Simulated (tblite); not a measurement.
Compound: C₃H₁₂SSi₂ (charge +1 and doublet state).
Bonds: C1–C2, C2–Si3, Si3–S4, S4–Si5, Si5–C6. Hydrogens: H7, H8, H9 on C1; H10, H11 on C2; H12, H13 on Si3; H14, H15 on Si5; H16, H17, H18 on C6.

Computed with GFN2-xTB (tblite), gas phase: L-BFGS steps from a force-field or distance-geometry start until the largest atomic force falls under 0.01 eV/Å.

At the end of the run (lengths in Å): S4–Si5 2.275, C2–Si3 1.947, Si3–S4 2.162, C6–H17 1.088, C6–H18 1.090, C1–H8 1.092, C1–H7 1.088, S4–Si5–C6 102.1°, Si3–S4–Si5 113.6°, C2–Si3–S4 103.9°, C1–C2–Si3 113.9°, C1–C2–Si3–S4 74°, C2–Si3–S4–Si5 -97°, Si3–S4–Si5–C6 177°, H12–Si3–S4–Si5 149°, H10–C2–C1–H7 176°.

Problem. These geometries were met on the way; a selection of coordinates is given. Order them by energy above the end point, lowest first.
A. S4–Si5 2.205, C2–Si3 1.907, Si3–S4 2.187, C6–H17 1.083, C6–H18 1.080, C1–H8 1.082, C1–H7 1.079, S4–Si5–C6 111.0°, Si3–S4–Si5 103.9°, C2–Si3–S4 109.2°, C1–C2–Si3 113.9°, C1–C2–Si3–S4 79°, C2–Si3–S4–Si5 178°, Si3–S4–Si5–C6 -152°, H12–Si3–S4–Si5 62°, H10–C2–C1–H7 136°
B. S4–Si5 2.125, C2–Si3 1.861, Si3–S4 2.140, C6–H17 1.121, C6–H18 1.119, C1–H8 1.119, C1–H7 1.114, S4–Si5–C6 113.7°, Si3–S4–Si5 107.0°, C2–Si3–S4 112.9°, C1–C2–Si3 113.7°, C1–C2–Si3–S4 79°, C2–Si3–S4–Si5 178°, Si3–S4–Si5–C6 -151°, H12–Si3–S4–Si5 61°, H10–C2–C1–H7 132°
C. S4–Si5 2.277, C2–Si3 1.922, Si3–S4 2.194, C6–H17 1.088, C6–H18 1.089, C1–H8 1.093, C1–H7 1.088, S4–Si5–C6 102.8°, Si3–S4–Si5 113.6°, C2–Si3–S4 105.3°, C1–C2–Si3 114.2°, C1–C2–Si3–S4 71°, C2–Si3–S4–Si5 -172°, Si3–S4–Si5–C6 -150°, H12–Si3–S4–Si5 73°, H10–C2–C1–H7 180°
D. S4–Si5 2.239, C2–Si3 1.921, Si3–S4 2.191, C6–H17 1.090, C6–H18 1.091, C1–H8 1.092, C1–H7 1.087, S4–Si5–C6 109.8°, Si3–S4–Si5 105.6°, C2–Si3–S4 108.0°, C1–C2–Si3 115.1°, C1–C2–Si3–S4 79°, C2–Si3–S4–Si5 178°, Si3–S4–Si5–C6 -151°, H12–Si3–S4–Si5 62°, H10–C2–C1–H7 140°
E. S4–Si5 2.280, C2–Si3 1.913, Si3–S4 2.201, C6–H17 1.087, C6–H18 1.090, C1–H8 1.090, C1–H7 1.086, S4–Si5–C6 100.6°, Si3–S4–Si5 111.3°, C2–Si3–S4 113.3°, C1–C2–Si3 114.1°, C1–C2–Si3–S4 74°, C2–Si3–S4–Si5 -175°, Si3–S4–Si5–C6 -151°, H12–Si3–S4–Si5 67°, H10–C2–C1–H7 165°

Solution. C (0.103 eV), E (0.168 eV), D (0.274 eV), A (0.446 eV), B (0.739 eV).

| step | E above end (eV) | rms distance from the end, all atoms (Å) | largest force (eV/Å) | rms shift of all bonds from the end (Å) |
| --- | --- | --- | --- | --- |
| 73 | 0.103 | 0.923 | 0.065 | 0.011 |
| 34 | 0.168 | 1.073 | 0.254 | 0.014 |
| 9 | 0.274 | 1.164 | 0.361 | 0.015 |
| 2 | 0.446 | 1.169 | 0.481 | 0.022 |
| 0 | 0.739 | 1.172 | 2.060 | 0.046 |

Rows stand in the order of the answer.

The GFN2-xTB geometry optimisation behind this (18 atoms in its input) took 2 s on one thread of Arm Neoverse V1, with a peak memory of 0.17 GiB. The host was shared with other jobs, which can slow a run.
